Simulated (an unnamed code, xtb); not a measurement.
One start, two levels: C2H6F2Si2, drawn as FC1(F)[SiH2][C@@H]1[SiH3].

```xyz
12

Si     0.1436     1.5045    -0.5714
F      1.3006    -0.9400    -1.2073
F     -0.6173    -0.3748    -2.4621
C     -0.7022    -0.1161    -0.0591
C      0.1106    -0.2384    -1.2948
Si     0.0295    -0.8299     1.5151
H     -0.6018     2.4022    -1.4659
H      1.4898     1.7706    -0.0422
H     -1.8023    -0.1238    -0.2069
H     -0.5784    -0.1632     2.6758
H     -0.2574    -2.2706     1.5729
H      1.4852    -0.6204     1.5461
```
Charge 0, spin multiplicity 1.

With GFN2-xTB as run in xtb the first stationary point (minimum) lies 8.82 kcal/mol below the start; the intended bonds are there; point group C1.

Task: What does PBE0/def2-TZVP, restricted (unnamed code) give from the same start?

Result: The same connectivity: the first stationary point (minimum) lies 11.0 kcal/mol below the start; the intended bonds are there; point group C1.
Bonds (Å): Si1–C4 1.883, Si1–C5 1.864, Si1–H7 1.477, Si1–H8 1.477, F2–C5 1.354, F3–C5 1.351, C4–C5 1.514, C4–Si6 1.865, C4–H9 1.090, Si6–H10 1.486, Si6–H11 1.486, Si6–H12 1.485; angles (°): C4–Si1–C5 47.7, C4–Si1–H7 118.5, C4–Si1–H8 118.2, C5–Si1–H7 118.8, C5–Si1–H8 120.0, H7–Si1–H8 116.2, Si1–C4–C5 65.5, Si1–C4–Si6 120.9, Si1–C4–H9 114.8, C5–C4–Si6 120.6, C5–C4–H9 112.7, Si6–C4–H9 114.0, Si1–C5–F2 122.9, Si1–C5–F3 121.8 (the first ones only). PBE0: Another start of this set ends 95.7 kcal/mol lower at this level (C=[Si](C)[SiH](F)F; C1). Bonds are judged by distance (1.2 times the sum of covalent radii, 1.32 for bridging hydrogen, 1.5 where pieces are held stiffly; atoms across a flat four-ring of two O, N, S or halogen bridges, and doubly bridged s-block atoms, are not joined).
